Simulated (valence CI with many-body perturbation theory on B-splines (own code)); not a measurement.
# Level structure of Sg75+

Computed by valence CI with perturbative core correlation (CI+MBPT): three valence electrons over a frozen Dirac-Fock core [Ar] 3d10, a basis of 11 s, 11 p, 10 d, 8 f, 5 g, 2 h functions for each j, with the one-electron correlation potential Σ1, the two-electron term Σ2, the three-electron term Σ3, Breit, model QED; selected CI, second order for the rest, scaled by the run's own slope (own B-spline code, finite nucleus).

No measured spectrum was set against this ion. As an estimate, large intervals hold to a few tenths of a per cent, small ones and those within an open d or f shell to about a per cent.

Levels 1 to 45 of 177, with energies above the lowest level, (4s^2 4p1/2) J=1/2. "Leading %" is the weight of the configuration and term that name the level; weights of strongly mixed levels are sums over their largest components and can fall short, so below about 35 % the name and the second component can differ from the true leading terms, or belong to a minority configuration. In the jj column 3d3/2^4 stands for four electrons in 3d with j = 3/2. Lifetimes count E1, E2, E3, M1 and M2 decay at the calculated energies, and are blank where another channel may lead or the interval is too uncertain; long ones can be off by a factor of two.

```tsv
No.	Configuration	Term	J	E (× 10³ cm⁻¹)	Leading %	Second component	Lifetime	Leading jj
1	4s²4p	²P°	1/2	0.00	100			4s^2 4p1/2 (100 %)
2	4s4p²	⁴P	1/2	1554.8	48	32 % 4s4p² ²S	9.18 ps	4s 4p1/2^2 (100 %)
3	4s²4p	²P°	3/2	5626.1	100		229 ps	4s^2 4p3/2 (100 %)
4	4s4p²	⁴P	3/2	6982.6	87	10 % 4s4p² ²D	4.94 ps	4s 4p1/2 4p3/2 (100 %)
5	4s4p²	²D	5/2	7103.5	65	35 % 4s4p² ⁴P	21.2 ps	4s 4p1/2 4p3/2 (99 %)
6	4s4p²	²D	3/2	7252.8	55	38 % 4s4p² ²P	92.2 fs	4s 4p1/2 4p3/2 (95 %)
7	4s4p²	²P	1/2	7277.1	68	32 % 4s4p² ⁴P	52.8 fs	4s 4p1/2 4p3/2 (100 %)
8	4s²4d	²D	3/2	7917.3	94		40.5 fs	4s^2 4d3/2 (94 %)
9	4p³	²P°	3/2	8799.0	46	26 % 4p³ ²D°	133 fs	4p1/2^2 4p3/2 (94 %)
10	4s²4d	²D	5/2	8954.6	99		575 fs	4s^2 4d5/2 (99 %)
11	4s4p4d	⁴F°	3/2	9155.8	75	19 % 4s4p4d ²D°	1.26 ps	4s 4p1/2 4d3/2 (98 %)
12	4s4p4d	⁴F°	5/2	9273.5	38	36 % 4s4p4d ²F°	8.26 ps	4s 4p1/2 4d3/2 (99 %)
13	4s4p4d	⁴D°	1/2	9448.4	53	41 % 4s4p4d ²P°	44.3 fs	4s 4p1/2 4d3/2 (100 %)
14	4s4p4d	²P°	3/2	9485.9	32	28 % 4s4p4d ⁴D°	35.8 fs	4s 4p1/2 4d3/2 (96 %)
15	4s4p4d	⁴P°	5/2	10326	39	32 % 4s4p4d ⁴D°	596 fs	4s 4p1/2 4d5/2 (100 %)
16	4s4p4d	²F°	7/2	10422	40	37 % 4s4p4d ⁴F°	686 fs	4s 4p1/2 4d5/2 (99 %)
17	4s4p4d	²F°	5/2	10500	50	24 % 4s4p4d ²D°	622 fs	4s 4p1/2 4d5/2 (99 %)
18	4s4p4d	²P°	3/2	10519	39	32 % 4s4p4d ²D°	395 fs	4s 4p1/2 4d5/2 (98 %)
19	4p²4d	²D	3/2	10930	43	32 % 4p²4d ⁴F	2.67 ps	4p1/2^2 4d3/2 (99 %)
20	4s²4f	²F°	5/2	11251	99		910 fs	4s^2 4f5/2 (99 %)
21	4s²4f	²F°	7/2	11595	98		1.53 ps	4s^2 4f7/2 (98 %)
22	4p²4d	²D	5/2	12083	36	18 % 4p²4d ⁴D	608 fs	4p1/2^2 4d5/2 (97 %)
23	4s4p4f	⁴G	5/2	12602	61	12 % 4s4p4f ⁴F	700 fs	4s 4p1/2 4f5/2 (94 %)
24	4s4p²	⁴P	5/2	12660	53	29 % 4s4p² ²D	246 fs	4s 4p3/2^2 (82 %)
25	4s4p4f	⁴G	7/2	12707	37	35 % 4s4p4f ²G	854 fs	4s 4p1/2 4f5/2 (99 %)
26	4s4p4f	⁴F	3/2	12764	45	39 % 4s4p4f ²D	362 fs	4s 4p1/2 4f5/2 (94 %)
27	4s4p4f	²D	5/2	12784	27	21 % 4s4p4f ²F	588 fs	4s 4p1/2 4f5/2 (86 %)
28	4s4p²	²S	1/2	12896	67	20 % 4s4p² ⁴P	73.7 fs	4s 4p3/2^2 (100 %)
29	4s4p²	²P	3/2	12946	55	30 % 4s4p² ²D	37.5 fs	4s 4p3/2^2 (94 %)
30	4s4p4f	⁴D	7/2	12973	38	27 % 4s4p4f ⁴F	1.67 ps	4s 4p1/2 4f7/2 (100 %)
31	4s4p4f	²G	9/2	13076	41	32 % 4s4p4f ⁴G	1.81 ps	4s 4p1/2 4f7/2 (100 %)
32	4s4p4f	²G	7/2	13109	44	27 % 4s4p4f ²F	1.54 ps	4s 4p1/2 4f7/2 (99 %)
33	4s4p4f	²D	5/2	13130	42	30 % 4s4p4f ²F	1.21 ps	4s 4p1/2 4f7/2 (96 %)
34	4p³	²D°	5/2	14330	34	20 % 4p²4f ²F°	136 fs	4p1/2^2 4f5/2 (63 %)
35	4p³	⁴S°	3/2	14362	54	44 % 4p³ ²D°	39.8 fs	4p1/2 4p3/2^2 (98 %)
36	4p³	²D°	5/2	14408	57	12 % 4p²4f ²F°	88.2 fs	4p1/2 4p3/2^2 (57 %)
37	4p³	²P°	1/2	14489	94		49.1 fs	4p1/2 4p3/2^2 (94 %)
38	4p²4f	²F°	7/2	14728	38	17 % 4p²4f ⁴F°	1.23 ps	4p1/2^2 4f7/2 (99 %)
39	4s4p4d	⁴D°	3/2	14898	45	34 % 4s4p4d ⁴P°	54.1 fs	4s 4p3/2 4d3/2 (100 %)
40	4s4p4d	⁴P°	1/2	14901	82	15 % 4s4p4d ⁴D°	61.0 fs	4s 4p3/2 4d3/2 (99 %)
41	4s4p4d	⁴D°	5/2	14908	43	24 % 4s4p4d ⁴F°	45.9 fs	4s 4p3/2 4d3/2 (95 %)
42	4s4p4d	²F°	7/2	14960	45	42 % 4s4p4d ⁴F°	60.3 fs	4s 4p3/2 4d3/2 (98 %)
43	4s4p4d	²D°	3/2	15123	59	17 % 4s4p4d ⁴P°	28.3 fs	4s 4p3/2 4d3/2 (97 %)
44	4s4p4d	²F°	5/2	15176	64	16 % 4s4p4d ²D°	24.9 fs	4s 4p3/2 4d3/2 (97 %)
45	4s4p4d	²P°	1/2	15197	69	23 % 4s4p4d ⁴D°	24.5 fs	4s 4p3/2 4d3/2 (95 %)
```

The ionisation energy to 4s² ¹S0 of the next ion comes out as 6570.7 eV (NIST: 6570 ± 100 eV (theoretical)). All 177 levels together are meant to be complete up to 22069 × 10³ cm⁻¹.

Cost: the run behind this took 2.1 min (wall time) on one thread of Intel Xeon Platinum 8259CL (Skylake/Cascade Lake). The host was shared with other jobs.
